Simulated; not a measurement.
Computed with an electronic-structure code on PBE0-D4/def2-TZVP structures; ΔE is electronic, products minus reactants. CCSD(T)/CBS adds triple-zeta CCSD(T) − MP2 to the extrapolated MP2 energy (def2 sets, frozen cores). DFT in def2-TZVPP. B3LYP here is the variant with VWN-RPA as its local correlation; programs differ in this. One conformer a species, not always the lowest.

`C1=N[SiH2]C[SiH2]1` → `NC1=C[SiH]1[SiH3]`  (isomerisation)

**Question.** Is it downhill or uphill in electronic energy at CCSD(T)/CBS, and by how much? (Estimate.)

**Answer.** The program gave: Uphill: ΔE = +48.7 kcal/mol.

**Question.** What do these levels give: PBE-D4, r2SCAN-D4, B3LYP-D4, r2SCAN, CCSD/def2-TZVPP, MP2/def2-QZVPP? (An estimate is asked.)

**Answer.** The program gave: PBE-D4 40.6, r2SCAN-D4 44.0, B3LYP-D4 46.2, r2SCAN 43.8, CCSD/def2-TZVPP 49.4, MP2/def2-QZVPP 49.0 kcal/mol.

Largest T1 diagnostic among the species: 0.014.

The D4 term adds +1.9 kcal/mol with B3LYP and +0.9 kcal/mol with PBE0; it sums over pairs of atoms, weighted by their polarisabilities, and B3LYP, whose exchange is more repulsive, gets the larger term. From PBE to PBE0 (25 % exact exchange), in def2-TZVPP and without D4, ΔE moves by +2.5 kcal/mol. In def2-TZVPP, CCSD(T) changes the Hartree–Fock value by −2.1 kcal/mol (the triples alone add −0.4 kcal/mol) and MP2 changes it by −2.0 kcal/mol.

Wall times of runs on species here (12 atoms): PBE-D4/def2-TZVPP single point (2 runs), 2.9 s each; B3LYP-D4/def2-TZVPP single point (2 runs), 5.5 to 6 s each; MP2/def2-QZVPP single point (2 runs), 26 to 27 s each; CCSD(T)/def2-TZVPP single point (2 runs), 2.6 to 2.7 min each. They ran on 4 threads of Arm Neoverse V1 or Arm Neoverse V2. The hosts were shared with other jobs. The program was a development build.
